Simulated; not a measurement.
One start relaxed at several levels (unnamed code in def2-TZVP; correlated levels with the program's default frozen cores; PBE unrestricted, r2SCAN unrestricted, B3LYP (VWN5) unrestricted, PBE0 unrestricted, CCSD(T) unrestricted): [HSiO]+ (the H–Si–O isomer, with hydrogen on silicon, not the more stable SiOH+), multiplicity 1.

```xyz
3

O      1.4497    -0.0606     0.0292
Si    -0.0143     0.0214    -0.0165
H     -1.4354     0.0392    -0.0127
```
Charge +1, spin multiplicity 1.

CCSD(T) started from a stationary point reached with PBE0/def2-TZVP. Bonds are judged by distance (1.2 times the sum of covalent radii, 1.32 for bridging hydrogen, 1.5 where pieces are held stiffly; atoms across a flat four-ring of two O, N, S or halogen bridges, and doubly bridged s-block atoms, are not joined).

| level | first stationary point | lowering from it (kcal/mol) | final structure | point group | O–Si bonds (Å) | Si–H bonds (Å) | lowest mode (cm⁻¹) | rough cost (core-s, shared machine) |
|---|---|---|---|---|---|---|---|---|
| PBE | minimum | 0.0 | same bonds | C∞v | 1.507 | 1.500 | 411 | 10 |
| r2SCAN | minimum | 0.0 | same bonds | C∞v | 1.493 | 1.486 | 434 | 20 |
| B3LYP (VWN5) | minimum | 0.0 | same bonds | C∞v | 1.490 | 1.482 | 435 | 20 |
| PBE0 | minimum | 0.0 | same bonds | C∞v | 1.485 | 1.485 | 447 | 20 |
| CCSD(T) | minimum | 0.0 | same bonds | C∞v | 1.501 | 1.482 | 410 | 300 (from a pre-relaxed start) |

No other multiplicity that converged ends lower.
PBE, r2SCAN, B3LYP (VWN5), PBE0: At the end point <S²> = 0.00.
CCSD(T): At the end point <S²> of the reference = 0.00.
CCSD(T): The T1 diagnostic is 0.032, a warning sign for a single-reference method.
